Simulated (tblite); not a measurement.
Species: C₈H₁₁ (doublet state).
Cartesian coordinates in Å at the GFN2-xTB level; atoms count from 1:
```xyz
19
C8H11 angstrom
C      0.5737    0.7218    2.4066
C      0.2237    0.2343    1.3709
C     -0.1868   -0.3990    0.1311
C     -0.8337   -1.7520    0.4560
C     -1.1496    0.4532   -0.6488
C     -1.3716    1.7378   -0.4443
C      1.0978   -0.6528   -0.7592
C      1.8204    0.5723   -1.0979
H      0.8745    1.1601    3.3110
H     -1.7252   -1.5996    1.0617
H     -0.1424   -2.3810    1.0129
H     -1.1167   -2.2680   -0.4594
H     -1.6579   -0.0723   -1.4475
H     -2.0636    2.2965   -1.0517
H     -0.8711    2.2800    0.3406
H      1.7373   -1.3295   -0.1865
H      0.7516   -1.1607   -1.6627
H      1.5278    1.1596   -1.9468
H      2.5017    1.0085   -0.3933
```

Computed values, GFN2-xTB/tblite, gas phase, harmonic and unscaled. This tight-binding method is rough: wavenumbers can miss measured ones by several per cent, in bad cases by 10 to 20. One conformer, not necessarily the lowest. Open shells enter through the occupations alone, without spin polarisation, and single modes of such species can be off by tens of per cent.

Harmonic wavenumbers (cm⁻¹): 40.0, 86.7, 132.7, 144.0, 157.4, 210.9, 226.0, 290.6, 297.4, 358.5, 416.7, 469.1, 532.9, 556.2, 651.1, 671.2, 685.3, 709.1, 801.9, 889.4, 900.9, 936.7, 1018.3, 1025.3, 1045.6, 1075.3, 1112.8, 1155.2, 1209.3, 1268.0, 1279.7, 1313.6, 1402.2, 1404.7, 1407.0, 1465.9, 1489.3, 1495.6, 1706.1, 2283.0, 2952.5, 2956.8, 3025.4, 3028.3, 3035.6, 3049.1, 3103.0, 3128.2, 3133.1, 3172.3, 3393.9.

A = 1990, B = 1907, C = 1807 MHz; mass 107.086 u (most abundant isotopes); point group C1, symmetry number 1; spin multiplicity 2.

Task: What is the zero-point energy?

Result: ½Σν̃ = 34150 cm⁻¹ = 97.64 kcal/mol.

Task: Entropy at 298.15 K, 1 bar (ideal gas, RRHO, classical rotation)?

Result: Translation 39.95, rotation 28.24, vibration 30.55, spin (R ln 2) 1.38: S = 100.1 cal/(mol K).

Task: And Cp and H(298.15 K) − H(0)?

Result: Cp = 39.92 cal/(mol K), of which vibrations give 31.97 (their classical limit is 51 R = 101.3); H(298.15 K) − H(0) = 7.24 kcal/mol without the zero-point energy, 4.87 from vibrations.

Task: Blend soft modes into free rotors: weight 1/[1 + (100 cm⁻¹/ν̃)⁴] for the oscillator and the rest for a rotor with moment μB/(μ + B), μ = h/(8π²ν), B = 10⁻⁴⁴ kg m². What vibrational entropy results?

Result: 28.50 cal/(mol K) in place of 30.55, which changes −T·S at 298.15 K by +0.61 kcal/mol.

Task: What must be added to the electronic energy to get the Gibbs energy at 298.15 K and 1 bar?

Result: ZPE + [H(298.15 K) − H(0)] − T·S = 97.64 + 7.24 − 29.85 = 75.03 kcal/mol.

Task: How do the functions run with temperature in this model?

Result: 
```json
{"T (K)": "150", "S (cal/(mol K))": "78.4", "Cp (cal/(mol K))": "24.9", "H − H(0) (kcal/mol)": "2.43", "G − H(0) (kcal/mol)": "-9.33", "ln q(vib)": "3.05"}
{"T (K)": "250", "S (cal/(mol K))": "93.5", "Cp (cal/(mol K))": "35.1", "H − H(0) (kcal/mol)": "5.43", "G − H(0) (kcal/mol)": "-17.95", "ln q(vib)": "5.83"}
{"T (K)": "400", "S (cal/(mol K))": "113.2", "Cp (cal/(mol K))": "49.4", "H − H(0) (kcal/mol)": "11.80", "G − H(0) (kcal/mol)": "-33.49", "ln q(vib)": "9.94"}
{"T (K)": "600", "S (cal/(mol K))": "136.1", "Cp (cal/(mol K))": "63.7", "H − H(0) (kcal/mol)": "23.19", "G − H(0) (kcal/mol)": "-58.47", "ln q(vib)": "15.24"}
{"T (K)": "900", "S (cal/(mol K))": "164.8", "Cp (cal/(mol K))": "77.7", "H − H(0) (kcal/mol)": "44.57", "G − H(0) (kcal/mol)": "-103.76", "ln q(vib)": "22.59"}
```

q(vib) and H(0) count from the zero-point level.

Hindered rotation and anharmonicity are outside this model. Other conformers, if any are populated, would add a mixing term that is left out. The structure is chiral; the term R ln 2 for an equal mix with its mirror image is left out.

The GFN2-xTB harmonic vibrations run behind this (19 atoms in its input) took 0.54 s on one thread of Arm Neoverse V2. The host was shared with other jobs.
